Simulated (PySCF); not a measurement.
# Telling isomers of C4H7F3O2Si apart by NMR

- structure optimised with GFN2-xTB
- shielding tensors at PBE0/pcSseg-1 (GIAO)
- code: PySCF 2.14.0 with density-fitted response routines
- in vacuum, single conformer, relativity neglected, averaged over atoms made equivalent by symmetry, fast rotation or ring inversion

Scale: ¹H (σ = 31.72 ppm), ¹³C (σ = 186.93 ppm) against TMS (reference shieldings calculated alike). Splittings of carbon signals by F and P are missing where no couplings were computed. Where no couplings were computed, multiplicities follow the n + 1 count of equivalent neighbours, and m marks all less simple cases (inequivalent or close neighbours, rings, F or P nearby). Shifts are as computed. Against solution values, carbons near 30 ppm lie about +3 ppm off and those near 130 ppm about +5 ppm. Of 1211 compounds with measured shifts, 218 miss one by over three times the rms of a fit or turn the order of signals round; such compounds aren't used in these exercises.

(1) Tabulate the signals of `FC(F)(F)OC1(O[SiH3])CC1`, `C=CO[SiH2]OCC(F)(F)F` and their relative energies.

(2) What is the quickest way to tell FC(F)(F)OC1(O[SiH3])CC1 from C=CO[SiH2]OCC(F)(F)F?

Results:

(1) 
```json
{"SMILES": "FC(F)(F)OC1(O[SiH3])CC1", "carbon types": "2×C 2×CH2", "δC": "132.1, 90.9, 16.4", "δH": "4.93 (s, 3H), 1.30 (m, 2H), 1.16 (m, 2H)", "E rel. (kcal/mol)": "24.0"}
{"SMILES": "C=CO[SiH2]OCC(F)(F)F", "carbon types": "1×C 1×CH 2×CH2", "δC": "155.2, 133.1, 95.6, 66.0", "δH": "6.58 (m, 1H), 5.15 (s, 2H), 4.43 (m, 2H), 4.38 (m, 1H), 4.20 (m, 1H)", "E rel. (kcal/mol)": "0.0"}
```

Energies are electronic energies at PBE0/pcSseg-1 on these geometries, without zero-point or thermal terms, each for the one conformer computed, which needn't be the lowest.

(2) Count the carbon signals: 3 against 4. The first has a three-membered-ring carbon (CH2) at 16.4 ppm, the second an alkene carbon bearing oxygen (CH) at 155.2 ppm. Their most deshielded carbons lie at 132.1 and 155.2 ppm. In the proton spectra the most deshielded non-exchanging signals are 4.93 (s, 3H) and 6.58 (m, 1H).

Cost: of two timed runs behind this (PBE0/pcSseg-1 NMR shielding; inputs of 17 atoms), the shorter took 40 s of wall time and the longer 51 s, on one thread of Arm Neoverse V1 (where recorded). Some hosts were shared with other jobs, which can slow a run.
